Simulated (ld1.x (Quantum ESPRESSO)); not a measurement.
## Pseudopotential generation for Mo: ultrasoft, PBE, scalar-relativistic.

The input file (ld1.x (Quantum ESPRESSO) 7.5):

```
&input
   title='Mo', zed=42., rel=1, dft='PBE', iswitch=3,
   config='[Kr] 4d3 5s0 5p0',
   nld=3, rlderiv=2.20, eminld=-9.0, emaxld=5.0, deld=0.04
 /
 &inputp
   pseudotype=3, tm=.true., lloc=-1, rcloc=1.90,
   nlcc=.true., new_core_ps=.true.,
   file_pseudopw='Mo.UPF', file_wfcaegen='ae.wfc', file_wfcncgen='nc.wfc', file_beta='beta', file_chi='chi', file_wfcusgen='us.wfc'
 /
6
4S  1  0   2.00   0.00  1.80  2.00  0.0
5S  2  0   0.00   0.00  1.80  2.00  0.0
4P  2  1   6.00   0.00  1.60  1.90  0.0
5P  3  1   0.00   0.00  1.60  1.90  0.0
4D  3  2   3.00   0.00  1.40  1.90  0.0
4D  3  2   0.00  -1.70  1.40  1.90  0.0
 &test
   configts(1)='4s2 4p6 4d3 5s0 5p0'
 /
```

Command:

```bash
ld1.x < Mo.in > Mo.out
```

Resulting log (shortened: banner, matrices, multipoles, cross overlaps and the repeated all-electron block are left out):

```
[... start of the log left out ...]
       Zero norm: self consistency problem; state:  2 (l=  1, j=0.0)
       Zero norm: self consistency problem; state:  3 (l=  2, j=0.0)
       Zero norm: self consistency problem; state:  1 (l=  0, j=0.0)
       Zero norm: self consistency problem; state:  2 (l=  1, j=0.0)
       Zero norm: self consistency problem; state:  3 (l=  2, j=0.0)
       Zero norm: self consistency problem; state:  1 (l=  0, j=0.0)
       Zero norm: self consistency problem; state:  2 (l=  1, j=0.0)
       Zero norm: self consistency problem; state:  3 (l=  2, j=0.0)
       Zero norm: self consistency problem; state:  1 (l=  0, j=0.0)
       Zero norm: self consistency problem; state:  2 (l=  1, j=0.0)
       Zero norm: self consistency problem; state:  3 (l=  2, j=0.0)
       Zero norm: self consistency problem; state:  1 (l=  0, j=0.0)
       Zero norm: self consistency problem; state:  2 (l=  1, j=0.0)
       Zero norm: self consistency problem; state:  3 (l=  2, j=0.0)
       Zero norm: self consistency problem; state:  1 (l=  0, j=0.0)
       Zero norm: self consistency problem; state:  2 (l=  1, j=0.0)
       Zero norm: self consistency problem; state:  3 (l=  2, j=0.0)
       Zero norm: self consistency problem; state:  1 (l=  0, j=0.0)
       Zero norm: self consistency problem; state:  2 (l=  1, j=0.0)
       Zero norm: self consistency problem; state:  3 (l=  2, j=0.0)
       Zero norm: self consistency problem; state:  1 (l=  0, j=0.0)
       Zero norm: self consistency problem; state:  2 (l=  1, j=0.0)
       Zero norm: self consistency problem; state:  3 (l=  2, j=0.0)
       Zero norm: self consistency problem; state:  1 (l=  0, j=0.0)
       Zero norm: self consistency problem; state:  2 (l=  1, j=0.0)
       Zero norm: self consistency problem; state:  3 (l=  2, j=0.0)
       Zero norm: self consistency problem; state:  1 (l=  0, j=0.0)
       Zero norm: self consistency problem; state:  2 (l=  1, j=0.0)
       Zero norm: self consistency problem; state:  3 (l=  2, j=0.0)

 %%%%%%%%%%%%%%%%%%%%%%%%%%%%%%%%%%%%%%%%%%%%%%%%%%%%%%%%%%%%%%%%%%%%%%%%%%%%%%
     Error in routine run_pseudo (1):
     Errors in PS-KS equation
 %%%%%%%%%%%%%%%%%%%%%%%%%%%%%%%%%%%%%%%%%%%%%%%%%%%%%%%%%%%%%%%%%%%%%%%%%%%%%%

     stopping ...
```

The run stopped because the pseudo-atom solver did not find the valence states with the expected number of nodes, which is the usual sign of a ghost state.

The run took about 0.72 s on one core of a shared server CPU.
